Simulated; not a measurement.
The numbers below are computed, except where a source is named.
All-electron atom: C4+ in [He].

Code: a radial shooting solver on a logarithmic mesh with Libxc functionals. Model: Dirac Kohn-Sham, PBE, spin-unpolarised, spherical densities, finite nucleus; Fermi nuclear charge, rms radius 2.4702 fm.

Energy parts (hartree):
total: -32.35915
kinetic: 32.34314
electron-nucleus: -68.23485
Hartree: 7.03440
exchange-correlation: -3.50184

Orbitals (lengths in bohr, moments of r in powers of bohr; r(max) is where P^2 peaks; r(90%) holds 90 % of the orbital's charge):
orbital	occ.	eigenvalue (hartree)	r(max)	<r^2>	r(90%)
1s1/2	2	-13.14633	0.1733	0.09698	0.480

The highest occupied level is 1s1/2 at -357.73 eV. The electron density at the nucleus is 125.7 e/bohr^3. Summed over all electrons, <r^2> = 0.1940 bohr^2, which gives a Langevin (diamagnetic) susceptibility term of -0.154 x 10^-6 cm^3/mol. For comparison, the ionisation energy in NIST's Atomic Spectra Database is 392.09 eV (theoretical). In exact Kohn-Sham theory the highest level is minus the ionisation energy, but local and semilocal functionals leave it too shallow, through self-interaction and a potential that decays too fast; potentials with the right tail come closer. The density falls to 0.001 e/bohr^3 at r = 1.06 bohr.

Cost: the calculation behind this took 0.03 s (wall time) on one thread (processor not recorded).
